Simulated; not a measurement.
The numbers below are computed, except where a source is named.
Charge is removed step by step from the 7s1/2 level of Ac2+, starting from [Rn] 7s1. Level of theory: Dirac Kohn-Sham, PBE, spin-unpolarised, spherical densities, finite nucleus; Fermi nuclear charge, rms radius 5.6697 fm (a radial shooting solver on a logarithmic mesh with Libxc functionals).

removed (e)	E - E(0) (eV)	eigenvalue (eV)	E minus straight line (eV)
0	0.000	-14.631	0.000
0.1	1.491	-15.191	-0.258
0.2	3.038	-15.755	-0.460
0.3	4.642	-16.324	-0.605
0.4	6.303	-16.898	-0.693
0.5	8.022	-17.478	-0.723
0.6	9.799	-18.062	-0.695
0.7	11.634	-18.650	-0.609
0.8	13.529	-19.237	-0.463
0.9	15.482	-19.813	-0.259
1	17.490	-20.341	0.000

Removing the whole electron costs 17.490 eV by Delta-SCF, against 14.631 eV from minus the eigenvalue at the starting occupation. Slater's transition state (half an electron removed) gives 17.478 eV. Integrating minus the eigenvalue over the occupation (Janak's theorem) gives 17.490 eV. The mean slope of the eigenvalue, de/dn, is 5.71 eV per electron. Ionisation energy of Ac2+ in the NIST Atomic Spectra Database: 17.44 eV (semi-empirical).

Beside tabulated values, note that spin-unpolarised runs miss the spin-polarisation part of the exchange energy of open shells.

Cost: 11 timed runs behind this took 0.13 to 0.15 s of wall time each (median 0.14 s), on one thread (processor not recorded).
